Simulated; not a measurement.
A structure relaxed at r2SCAN-D4/def2-SVP, charge 0, singlet:

Cartesian coordinates in Å:
```
W -0.155 -0.105 0.133
N -1.514 -0.803 -0.746
H -2.394 -1.311 -0.810
N -0.229 -0.343 1.878
H -0.659 -0.690 2.733
C -0.188 1.982 -0.221
Si -1.722 2.942 0.294
H 0.689 2.411 0.305
H -0.045 2.118 -1.312
H -2.919 2.449 -0.451
H -1.973 2.789 1.759
H -1.568 4.405 0.005
C 1.598 -1.070 -0.561
Si 1.711 -2.939 -0.373
H 1.683 -0.827 -1.640
H 2.453 -0.610 -0.026
H 1.581 -3.335 1.062
H 0.626 -3.606 -1.154
H 3.026 -3.456 -0.874
```

Problem. Give its formula, name or SMILES and point group.

Solution. W(NH)2(CH2SiH3)2 (C₂H₁₂N₂Si₂W). Point group Cs (tolerance 0.1 Å).

Problem. Summarise the bond lengths by kind (pairs closer than 1.2 times the sum of covalent radii, bridged metal pairs left out).

Solution. 2 × N–W 1.76 Å; 2 × C–Si 1.88 Å; 2 × C–W 2.12 Å; 6 × H–Si 1.49 to 1.50 Å; 4 × C–H 1.11 Å; 2 × H–N 1.02 Å. The metal has 4 neighbours: N 1.76 Å, N 1.76 Å, C 2.12 Å, C 2.12 Å.

In the def2 sets W takes a core potential; there is no spin–orbit coupling.

Timing: the r2SCAN-D4/def2-SVP relaxation behind this (19 atoms in its input) took 45 s (wall time) on 4 threads of Arm Neoverse V1. The command was `dft run in.yaml --threads 4 --pin off --events-out ev --progress --plain --max-ram 4787MiB`. The host was shared, so the time is rough. The program was a development build.
